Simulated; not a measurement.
The same path of CH3F2Si (7 atoms, charge -1, multiplicity 1) was run 3 times with different band settings. The coordinate that changes most is the dihedral F3–C2–Si4–H5.

Method: RKS PBE-D4/STO-3G.

Relaxed end points:

```xyz
7
Properties=species:S:1:pos:R:3
F 1.369 -1.341 1.164
C 0.420 -1.309 0.071
F -0.679 -2.025 0.684
Si -0.200 0.717 -0.169
H -1.113 0.633 -1.326
H -0.764 1.998 0.414
H 0.966 1.327 -0.838
```

```xyz
7
Properties=species:S:1:pos:R:3
F 0.900 -2.052 -0.078
C -0.243 -1.298 0.391
F 0.021 -1.318 1.814
Si 0.013 0.714 -0.271
H -0.327 0.619 -1.704
H -1.219 1.364 0.215
H 0.855 1.971 -0.367
```

Common settings: spring 5.0 eV/Å²; start path through a guess of the saddle point; force threshold 0.05 eV/Å; iteration limit 60; end points relaxed.

| run | movable images | climbing image | optimiser |
| --- | --- | --- | --- |
| 1 | 7 | yes | quadratic models (default) |
| 2 | 7 | yes | lbfgs |
| 3 | 8 | no | quadratic models (default) |

**Question.** What does each run give, and how far can it be trusted?

**Answer.** Run 1: converged after 7 iterations, highest image 0.094 eV above the first end. A vibrational analysis at the climbing image gives one clearly imaginary mode, 146i cm⁻¹: a first-order saddle point.
Run 2: converged after 31 iterations, highest image 0.093 eV above the first end. Another band between the same ends (7 images) ends at a top of the same energy, where a vibrational analysis finds 1 clearly imaginary mode.
Run 3: converged after 9 iterations, highest image 0.092 eV above the first end. No image climbed, so the highest image needn't sit at the top of the path.
Limits of this set-up: minimal basis, an anion without diffuse functions, the dipole of an ion depends on the origin.

Wall time of the runs: PBE-D4/STO-3G relaxation (2 runs, 7 atoms), 6.2 to 8.1 s each; PBE-D4/STO-3G vibrational analysis, 17 s; PBE-D4/STO-3G path search (3 runs, 7 atoms), 33 s to 2.1 min each. They ran on one thread of Intel Xeon 6975P-C (Granite Rapids). Launch command: `dft run input.yaml --threads 1 --pin off --max-ram 2048MiB --backend cpu --events-out ev --progress --plain --runs-dir out`. This isn't a like-for-like benchmark. The hosts were shared, and the program was a development build.
